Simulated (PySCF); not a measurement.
# How methods differ on the ionisation energy of Np²⁺

Np²⁺ [Rn] 5f5 (high-spin determinant) → Np³⁺ [Rn] 5f4 (high-spin determinant), as a difference of total energies. All numbers are calculated (PySCF 2.14, scalar relativity by spin-free X2C-1e, in cc-pVDZ-X2C (9s8p6d4f1g, 100 functions)). Correlated levels: valence: [Xe] 4f14 5d10 frozen; valence and next inner shell: [Kr] 4d10 4f14 frozen. The calculations carry no spin-orbit coupling.

```csv
method,ionisation energy (eV)
UHF,18.069
LDA,21.276
PBE,20.978
PBE0,20.532
r2SCAN,20.456
MP2 (valence),19.801
SCS-MP2 (valence),19.228
MP2 (valence and next inner shell),19.974
SCS-MP2 (valence and next inner shell),19.389
```

Problem. How much does correlation contribute at MP2 (valence and next inner shell)?

Solution. 19.974 − (18.069) = 1.905 eV, measured against UHF.

A first-order spin-orbit estimate (lowest level to lowest level, LS coupling) adds -0.236 eV.

Errors of the correlated levels include the incompleteness of this basis and the frozen core.

One determinant can mix LS terms or lose the atom's symmetry, so its energy needn't be that of a pure term.

For comparison: 19.7 ± 0.4 eV (semi-empirical (NIST evaluation); NIST Atomic Spectra Database, ionization energies).
